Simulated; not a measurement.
Results of a calculation; reference values are marked as such.
The platinum ion Pt2+, 76 electrons, occupied as [Kr] 4d10 4f14 5s1 5p6 5d8 6s1 (not the ground configuration). Level of theory: Dirac Kohn-Sham, LDA (Slater exchange, Perdew-Wang correlation), spin-unpolarised, spherical densities, finite nucleus; open shells fill j = l - 1/2 first; Fermi nuclear charge, rms radius 5.427 fm (a radial shooting solver on a logarithmic mesh with Libxc functionals).

Radial electron density D(r) = 4 pi r^2 rho(r):

```
   r/bohr * D(r) (the largest magnitude, 144, reaches the edge; | marks zero)
 0.002545 |             *
 0.002962 |                *
 0.003449 |                   *
 0.004047 |                       *
 0.004711 |                          *
 0.005485 |                              *
 0.006385 |                                  *
 0.007433 |                                     *
 0.008654 |                                        *
  0.01007 |                                         *
  0.01173 |                                          *
  0.01376 |                                         *
  0.01602 |                                        *
  0.01865 |                                      *
  0.02171 |                                     *
  0.02528 |                                     *
  0.02943 |                                        *
  0.03426 |                                            *
  0.03988 |                                                 *
   0.0468 |                                                     *
  0.05449 |                                                      *
  0.06343 |                                                    *
  0.07385 |                                               *
  0.08597 |                                           *
   0.1001 |                                          *
   0.1165 |                                              *
   0.1356 |                                                  *
   0.1592 |                                                 *
   0.1853 |                                           *
   0.2157 |                                  *
   0.2511 |                            *
   0.2924 |                           *
   0.3403 |                               *
   0.3962 |                                *
   0.4613 |                            *
   0.5413 |                    *
   0.6302 |              *
   0.7336 |         *
    0.854 |       *
   0.9942 |      *
    1.157 |     *
    1.347 |   *
    1.569 |  *
    1.841 | *
    2.143 |*
    2.495 |*
    2.904 *
    3.381 *
    3.936 *
    4.582 *
    5.335 *
     6.26 *
```

D(r) has 4 maxima, at r = 0.0116, 0.0528, 0.147, 0.384 bohr, and minima at 0.0228, 0.0946, 0.272 bohr, inside which lie 2.03, 11.08, 30.06 electrons.

The calculation behind this took 0.23 s on one thread (processor not recorded).
